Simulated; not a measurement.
**Energy profile**

The step: CH₅ClOSi ([CH3][SiH]([OH])[Cl]) → CH₃ClSi ([CH2][SiH][Cl]) + H₂O (still joined by a long Si–O bond); bonds formed: O2–H4; bonds broken: C3–H4; bonds weakened to dative contacts: Si1–O2 (atoms numbered as in the saddle structure below).

| atom | x (Å) | y (Å) | z (Å) |
| --- | --- | --- | --- |
| Si1 | -0.1336 | 0.5476 | 0.5297 |
| O2 | 1.3419 | -0.6256 | 0.2467 |
| C3 | -0.7724 | 0.2418 | -1.0558 |
| H4 | 0.8404 | -0.7351 | -0.6642 |
| H5 | 0.6003 | 1.7666 | 0.9185 |
| Cl6 | -0.8832 | -0.3451 | 2.2322 |
| H7 | 1.3706 | -1.4494 | 0.7546 |
| H8 | -0.7671 | 1.0531 | -1.7784 |
| H9 | -1.5970 | -0.4539 | -1.1834 |

Electronic energies by CCSD(T) at an estimated basis limit (MP2 extrapolated from triple and quadruple zeta, plus CCSD(T) − MP2 in triple zeta), on PBE0-D4/def2-TZVP structures; CH₅ClOSi, closed shell; no counterpoise correction. Computed with an electronic-structure code (basis: def2-TZVPP and def2-QZVPP); correlated methods freeze the cores. Extrapolation: Hartree–Fock as exp(−7.88 √X), correlation as X^−2.97.

**Question.** Give the profile in kJ/mol, counted from the start structure. (An estimate is asked for; the value comes from the calculation.)

**Answer.** By the calculation:
| point | kJ/mol |
| --- | --- |
| start structure | 0.0 |
| saddle | 326.8 |
| end structure | 316.9 |
| separated: CH₃ClSi (linked as [CH2][SiH][Cl]; Si1, C3, H5, Cl6, H8, H9; singlet) + H₂O (O2, H4, H7; singlet) | 342.5 |

T1 diagnostic: at most 0.013. The restricted Hartree–Fock reference is unstable towards an unrestricted one at one or more of these structures.

For scale, one of the runs: CCSD(T)/def2-TZVPP, 216 basis functions, launched by `dft run in.yaml --threads 4 --pin off --events-out ev --progress --plain --max-ram 9574MiB`. The run took 59 s on 4 CPU threads of an Arm Neoverse V2 (shared host), with 3.1 GiB of host memory at its peak.
